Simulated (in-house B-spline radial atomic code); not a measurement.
**Two electrons outside the [Xe] 4f14 5d10 core: Po4+**

Computed with a B-spline radial code for spherical atoms: configuration interaction (CI) of the two valence electrons in the field of the frozen Dirac-Fock core, alone and with many-body perturbation theory for the core (screened one- and two-electron correlation potentials), Breit and QED terms; no-pair Dirac Hamiltonian, finite nucleus. Labels give the configuration (outer n counted up each series) and the leading LS term, or the jj pair where no LS term holds 70 %.

Command:
```bash
python run_mb.py task.json out
```
Settings (nuclear radius in fm, box in bohr, cutoff in hartree):
```
basis_form          3
Z                   84
core_configuration  [Xe] 4f14 5d10
rms_radius          5.5628
mass_number         209
speed_of_light      137.036
box_radius          15.0
lmax                6
intervals           63
virtual_cutoff      14112.0
```

Cost of the run: 3 min on 1 thread of Arm Neoverse V1 (shared host).

Excitation energies (cm⁻¹):

```csv
level,purity of the LS term,CI alone,CI + MBPT + Breit + QED,Landé g of the LS mixture
6s2 1S0,0.999,0,0,-
6s6p 3P°0,1.0,74007,80658,-
6s6p 3P°1,0.893,80686,86751,1.45
6s6p 3P°2,1.0,?,?,?
6s6p 1P°1,0.891,?,?,?
```

(1) Where does 6s6p 3P°2 lie?

(2) Where does 6s6p 1P°1 lie?

(3) What is the first ionisation energy?

Some electric-dipole lines (reduced elements in atomic units, length form; vacuum wavelengths from the computed energies):

```csv
upper,lower,D bare (size),D with core polarisation (size),λ (nm),A (s⁻¹)
6s6p 3P°1,6s2 1S0,0.824,0.661,115.27,1.9e+08
```

Weak lines are less accurate than strong ones.

Results:

(1) 105665 cm⁻¹ in CI alone and 114041 cm⁻¹ with all corrections; g = 1.50.

(2) 132184 cm⁻¹ in CI alone and 134411 cm⁻¹ with all corrections; g = 1.05.

(3) 58.882 eV to the 6s1/2 state of the next ion (56.94 eV from CI alone). NIST lists 57 ± 1.9 eV (tabulated theory).
